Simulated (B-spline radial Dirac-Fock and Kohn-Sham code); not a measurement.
## Run log: No⁷⁺

ΔSCF core binding energies without Breit or QED terms, calculated with a B-spline atomic structure program. Keys: rel is the Hamiltonian (dirac, or spin-free x2c and nr, where L3 and M5 stand for the whole 2p and 3d shells), method is hf or an exchange,correlation pair (spin-unpolarised, also for the hole states), nuc the nuclear model, radius_factor scales its radius, rmax is the box in bohr, h the logarithmic mesh step, order the B-spline order, points the quadrature points per cell, c_factor scales the speed of light, and damp, ndamp, maxit and tol steer the iteration. The run stops when the commutator error falls below 10·tol·max(1, Z/10), or the numerical noise floor, and the energy has settled to about 1e-8 Ha; the virial ratio is −V/T.

Input (task.json):

```json
{"items": [{"Z": 102, "q": 7, "cfg": [[1, 0, 2], [2, 0, 2], [2, 1, 6], [3, 0, 2], [3, 1, 6], [3, 2, 10], [4, 0, 2], [4, 1, 6], [4, 2, 10], [4, 3, 14], [5, 0, 2], [5, 1, 6], [5, 2, 10], [5, 3, 9], [6, 0, 2], [6, 1, 6]], "A": 259, "rrms": 5.8989, "do": "settings", "holes": ["K", "L3", "M5"],
  "settings": [{"rel": "dirac", "method": "hf", "nuc": "fermi", "radius_factor": 2.0, "rmax": 25.0, "h": 0.22, "order": 8, "points": 10, "c_factor": 1.0, "maxit": 60, "damp": 0.5, "ndamp": 3, "tol": 1e-08}]}]}
```

Command: `python xray2_run.py task.json out`

Ground-state iterations:

```
iter   energy (Ha)        error
   1   -36617.88138800  4.16e+00
   2   -36644.10832494  6.98e-01
   3   -36652.59142909  2.04e-01
   4   -36653.21630782  7.54e-02
   5   -36653.27882031  2.25e-02
   6   -36653.28644200  6.84e-03
   7   -36653.28749631  4.61e-04
   8   -36653.28750177  1.60e-04
   9   -36653.28750224  5.03e-06
  10   -36653.28750224  5.99e-07
```

The ground state converged in 10 iterations, with total energy -36653.28750 Ha, virial ratio 1.77437 and highest orbital energy -121.25 eV. ΔSCF binding energies: K (1s) 149614.7 eV, L3 (2p3/2) 22065.0 eV, M5 (3d5/2) 4883.8 eV.
